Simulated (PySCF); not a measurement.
Intended: Cl5Sb, singlet, geometry from GFN2-xTB (all electrons, no relativity), M06L/STO-3G run with PySCF.

PySCF was given this input:
```python
from pyscf import gto, scf, dft

mol = gto.Mole()
mol.atom = '''
Sb
Cl 1 2.351799
Cl 1 2.390069 2 90.000000
Cl 1 2.390069 2 90.000000 3 -180.000000
Cl 1 2.351799 2 120.000000 3 -90.000000
Cl 1 2.351799 5 120.000000 3 -90.000000
'''
mol.basis = 'sto-3g'
mol.verbose = 5
mol.spin = 2
mol.build()

mf = dft.UKS(mol)
mf.xc = 'm06l'
mf.kernel()
```

What the program printed (banner, timings and long lists left out):

```

  alpha mo_energy =
[-1.06211418e+03 -1.56749758e+02 -1.49187776e+02 -1.49187771e+02
 -1.49187634e+02 -1.00078883e+02 -1.00076534e+02 -1.00074015e+02
 -1.00069464e+02 -1.00063053e+02 -2.96346867e+01 -2.69059249e+01
 -2.69058993e+01 -2.69056818e+01 -1.87068168e+01 -1.87068149e+01
 -1.87065272e+01 -1.87065106e+01 -1.87064909e+01 -9.20473436e+00
 -9.20247007e+00 -9.20044507e+00 -9.19622847e+00 -9.19033397e+00
 -6.95154379e+00 -6.94945605e+00 -6.94884937e+00 -6.94477309e+00
 -6.94393682e+00 -6.94187847e+00 -6.94101185e+00 -6.94016480e+00
 -6.93905871e+00 -6.93900859e+00 -6.93586161e+00 -6.93460165e+00
 -6.93170762e+00 -6.92843684e+00 -6.92584736e+00 -4.75713794e+00
 -3.58961170e+00 -3.58945630e+00 -3.58932681e+00 -1.03867349e+00
 -1.03274008e+00 -1.03267071e+00 -1.02645844e+00 -1.02634491e+00
 -7.93878487e-01 -7.59036168e-01 -7.52168759e-01 -7.48290935e-01
 -7.27449894e-01 -4.78452975e-01 -3.94238606e-01 -3.87713261e-01
 -3.85157674e-01 -2.95043316e-01 -2.90386369e-01 -2.86486155e-01
 -2.74611961e-01 -2.73445556e-01 -2.65949849e-01 -2.65195117e-01
 -2.64489520e-01 -2.60189315e-01 -2.56393431e-01 -2.52297743e-01
 -9.00976775e-02 -1.12477043e-02 -9.96593122e-03  3.73262544e-02]
  beta  mo_energy =
[-1.06211358e+03 -1.56749443e+02 -1.49187414e+02 -1.49187409e+02
 -1.49187268e+02 -1.00076480e+02 -1.00074200e+02 -1.00072155e+02
 -1.00067682e+02 -1.00061331e+02 -2.96344416e+01 -2.69056117e+01
 -2.69055848e+01 -2.69054075e+01 -1.87064305e+01 -1.87064289e+01
 -1.87061786e+01 -1.87061608e+01 -1.87061516e+01 -9.20167644e+00
 -9.19948768e+00 -9.19809267e+00 -9.19398937e+00 -9.18816797e+00
 -6.94700666e+00 -6.94509246e+00 -6.94466080e+00 -6.94079314e+00
 -6.93906285e+00 -6.93794527e+00 -6.93652071e+00 -6.93606596e+00
 -6.93509603e+00 -6.93501379e+00 -6.93378404e+00 -6.93082040e+00
 -6.92972625e+00 -6.92487734e+00 -6.92392077e+00 -4.75631693e+00
 -3.58856488e+00 -3.58841262e+00 -3.58815876e+00 -1.03741887e+00
 -1.03178924e+00 -1.03172847e+00 -1.02565106e+00 -1.02553936e+00
 -7.84182430e-01 -7.46619325e-01 -7.43072561e-01 -7.39388893e-01
 -7.15474166e-01 -4.64633187e-01 -3.82480690e-01 -3.77034924e-01
 -3.74638242e-01 -2.81173633e-01 -2.76890377e-01 -2.73320709e-01
 -2.62474510e-01 -2.61688174e-01 -2.54379555e-01 -2.52701000e-01
 -2.51625356e-01 -2.51388516e-01 -2.42515257e-01 -2.38736785e-01
 -6.23369478e-02  1.55178136e-02  1.67614899e-02  6.42412164e-02]
multiplicity <S^2> = 2.0004993  2S+1 = 3.0003329
nelec by numeric integration = [68.99999772 66.9999981 ]
E1 = -14544.47679157792  E2 = 4627.469481585675  Ecoul = 4935.1985730752795  Exc = -307.729091489605
cycle= 50 E= -8529.55980762964  delta_E= 0.00861  |g|= 0.115  |ddm|= 0.113
SCF not converged.
SCF energy = -8529.55980762964 after 50 cycles  <S^2> = 2.0004993  2S+1 = 3.0003329
```

Question: Why isn't this the intended calculation, and what should change?

Answer: The spin was typed as 2, another state of the same parity. The run doesn't converge: `SCF not converged.`. Mend: spin=0.
```diff
 mol.basis = 'sto-3g'
-mol.spin = 2
 mol.build()
-mf = dft.UKS(mol)
+mf = dft.RKS(mol)
 mf.xc = 'm06l'
```
The mended run converges to -8529.73486 Eh.
